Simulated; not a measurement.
Cm2+, 94 electrons, occupied as [Rn] 5f8.

Method: scalar-relativistic Kohn-Sham, LDA (Slater exchange, VWN5 correlation), spin-polarised, spherical densities, point nucleus; open shells are filled with parallel spins first (spin-orbit coupling, left out, can overturn this in heavy ions); hard spherical wall at 12 bohr; computed with a radial shooting solver on a logarithmic mesh with Libxc functionals.

Energy parts (Ry):
| part | energy |
|---|---|
| total | -62420.0225 |
| kinetic | 74966.5303 |
| electron-nucleus | -159397.8626 |
| Hartree | 23001.4680 |
| exchange-correlation | -990.1582 |

Orbitals (lengths in bohr, moments of r in powers of bohr; <r^-3> diverges for s and p1/2; r(90%) holds 90 % of the orbital's charge):
orbital  occ.  eigenvalue (Ry)  r(90%)  <r^-3>       <r^4>
1s up       1        -9473.987  0.0238       -   1.550e-07
1s down     1        -9473.987  0.0238       -   1.550e-07
2s up       1        -1801.598  0.0840       -  0.00002079
2s down     1        -1801.596  0.0840       -  0.00002079
2p up       3        -1472.087  0.0830   57070  0.00001986
2p down     3        -1472.084  0.0830   57070  0.00001986
3s up       1        -461.7274   0.204       -   0.0007324
3s down     1        -461.6794   0.204       -   0.0007323
3p up       3        -371.2848   0.215   14080   0.0009056
3p down     3        -371.2349   0.215   14080   0.0009055
3d up       5        -298.3011   0.203    1501   0.0007029
3d down     5        -298.2606   0.203    1501   0.0007028
4s up       1        -121.1784   0.427       -     0.01449
4s down     1        -121.1427   0.427       -     0.01449
4p up       3        -91.71132   0.467    3788     0.02063
4p down     3        -91.67825   0.467    3788     0.02062
4d up       5        -63.98386   0.495   371.3     0.02558
4d down     5        -63.94750   0.495   371.3     0.02554
4f up       7        -35.22374   0.505   84.52     0.02747
4f down     7        -35.17294   0.505   84.54     0.02737
5s up       1        -28.21528   0.864       -      0.2469
5s down     1        -28.05767   0.863       -      0.2450
5p up       3        -18.90506   0.986   943.5      0.4152
5p down     3        -18.70740   0.984   950.4      0.4117
5d up       5         -9.64926    1.17   76.37      0.8276
5d down     5         -9.41737    1.17   77.04      0.8234
5f up       7         -1.34141    2.03   8.165       8.349
5f down     1         -1.11830    2.15   7.860       10.98
6s up       1         -5.00204    1.92       -       5.981
6s down     1         -4.78232    1.94       -       6.226
6p up       3         -2.81599    2.44   146.3       15.47
6p down     3         -2.65210    2.49   138.8       16.77
6d up       0         -1.01206    3.98   5.460       106.4
6d down     0         -0.93966    4.17   4.752       127.7
7s up       0         -1.12736    4.71       -       212.8
7s down     0         -1.08435    4.82       -       233.0
7p up       0         -0.72266    6.16   20.82       613.7
7p down     0         -0.69768    6.32   19.67       677.0

The highest occupied level is 5f down at -15.215 eV. The configuration is held as typed, so some empty levels lie below it. The pressure on the wall is 2.45e-07 GPa. The density falls to 0.001 e/bohr^3 at r = 3.64 bohr. Summed over all electrons, <r^2> = 55.33 bohr^2, which gives a Langevin (diamagnetic) susceptibility term of -43.8 x 10^-6 cm^3/mol. Spin moment in Bohr magnetons: 6.

Cost: the calculation behind this took 0.51 s of wall time on one thread (processor not recorded).
